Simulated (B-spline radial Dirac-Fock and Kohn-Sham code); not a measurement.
Es⁶⁺: non-radiative channels of the N6 vacancy

System: einsteinium as Es⁶⁺, 1s2 2s2 2p6 3s2 3p6 3d10 4s2 4p6 4d10 4f14 5s2 5p6 5d10 5f7 6s2 6p6.

Input of the calculation (task.json; shells as n, l, electrons):

```json
{"items": [{
  "Z": 99,
  "q": 6,
  "cfg": [[1, 0, 2], [2, 0, 2], [2, 1, 6], [3, 0, 2], [3, 1, 6], [3, 2, 10], [4, 0, 2], [4, 1, 6], [4, 2, 10], [4, 3, 14], [5, 0, 2], [5, 1, 6], [5, 2, 10], [5, 3, 7], [6, 0, 2], [6, 1, 6]],
  "A": 252,
  "rrms": 5.8505,
  "do": ["binding", "quiet", "decay"],
  "holes": ["K", "L1", "L2", "L3", "M1", "M2", "M3", "M4", "M5", "N1", "N2", "N3", "N4", "N5", "N6", "N7"]
}]}
```

Command: `python xray_run.py task.json out`

Method: one-electron (LDA, Dirac) transition rates at Dirac-Fock energies. Computed with a radial B-spline solver. Kinetic energies are configuration averages from the vacuum level; the two-hole energies are estimated from single-hole states.

```
transition  kinetic energy (eV)  width (meV)  share (%)
   N6-O1O6                 9.44         44.7        8.0
   N6-O3O4                32.68         44.0        7.9
   N6-O3O5                48.14         31.9        5.7
   N6-O2O6                91.94         41.5        7.5
   N6-O3O6                182.2         64.4       11.6
   N6-O4O6                306.9         57.9       10.4
   N6-O5O6                320.0         87.0       15.6
   N6-O6P3                453.8         12.2        2.2
   N6-O6O6                454.6         25.6        4.6
   N6-O6O7                456.8         42.4        7.6
```

Channels within a few eV of threshold rest on estimated energies and may be closed in reality. The listed channels hold 81 % of the non-radiative rate. Summed by principal shells, of 0.557 eV in all: NOO 87.7 %, NOP 12.1 %.
